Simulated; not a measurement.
Reactions of CH8BFSi2, SMILES `CB[SiH2][SiH2]F`.

Computed with an electronic-structure code on PBE0-D4/def2-TZVP structures; ΔE is electronic, products minus reactants. CCSD(T)/CBS is the MP2 limit (def2-TZVPP, def2-QZVPP) plus CCSD(T) − MP2 in def2-TZVPP, frozen cores. This one scheme is used for every species, atoms too. For atomizations the MP2-based limit and the directly extrapolated one differ by several kJ/mol either way, and by 10 to 25 for some Ge, Se and Sn compounds, so smaller differences from it don't rank the levels. DFT in def2-TZVPP. No spin–orbit coupling; open shells (•) take unrestricted orbitals. Spin–orbit coupling would lower the free atoms: a little for B, C, F, Si. One conformer a species, not always the lowest.

```json
{"reaction": "`CB[SiH2][SiH2]F` → B• + C• + F• + 8 H• + 2 Si•", "CCSD(T)/CBS(def2) (kcal/mol)": "1062.9"}
{"reaction": "`CB[SiH2][SiH2]F` + `BS` → `BS[SiH2]BC` + `F[SiH3]`", "CCSD(T)/CBS(def2) (kcal/mol)": "?"}
{"reaction": "`CB[SiH2][SiH2]F` + `C=CC(C)S` → `C=C[SiH2]BC` + `CC(S)[SiH2]F`", "CCSD(T)/CBS(def2) (kcal/mol)": "?"}
{"reaction": "`CB[SiH2][SiH2]F` + `NCN` → `NC[SiH2]F` + `CB[SiH2]N`", "CCSD(T)/CBS(def2) (kcal/mol)": "-21.2"}
{"reaction": "`CB[SiH2][SiH2]F` + `O=C(O)O` → `CBOC(=O)O` + `F[SiH2][SiH3]`", "CCSD(T)/CBS(def2) (kcal/mol)": "-31.1"}
{"reaction": "`CB[SiH2][SiH2]F` + `OCS` → `OC(S)[SiH2]F` + `CB[SiH3]`", "CCSD(T)/CBS(def2) (kcal/mol)": "-0.8"}
{"reaction": "`CB[SiH2][SiH2]F` + `C=COC` → `CO[SiH2]F` + `C=C[SiH2]BC`", "CCSD(T)/CBS(def2) (kcal/mol)": "?"}
{"reaction": "`CB[SiH2][SiH2]F` → `B[SiH2][SiH](C)F`", "CCSD(T)/CBS(def2) (kcal/mol)": "-0.1"}
{"reaction": "`CB[SiH2][SiH2]F` + HCl → `F[SiH2][SiH2]Cl` + `BC`", "CCSD(T)/CBS(def2) (kcal/mol)": "-23.6"}
```

Task: Fill in the missing values. (Best estimate.)

Result: the program gave: `CB[SiH2][SiH2]F` + `BS` → `BS[SiH2]BC` + `F[SiH3]`: -12.7 kcal/mol; `CB[SiH2][SiH2]F` + `C=CC(C)S` → `C=C[SiH2]BC` + `CC(S)[SiH2]F`: -6.1 kcal/mol; `CB[SiH2][SiH2]F` + `C=COC` → `CO[SiH2]F` + `C=C[SiH2]BC`: -36.8 kcal/mol.

Largest T1 diagnostic: 0.015, for `BS`.

Wall times of runs on species here (2 to 14 atoms): PBE0-D4/def2-TZVPP single point (22 runs), 0.2 to 6.5 s each; MP2/def2-QZVPP single point (17 runs), 7.5 to 50 s each; PBE0-D4/def2-TZVP relaxation (22 runs), 0.65 s to 2.5 min each; PBE0-D4/def2-TZVP vibrational analysis (17 runs), 1.5 s to 3.9 min each. They ran on 2 to 4 threads of various AMD EPYC, Arm Neoverse and Intel Xeon processors (where recorded). Some hosts were shared, and the program was a development build.
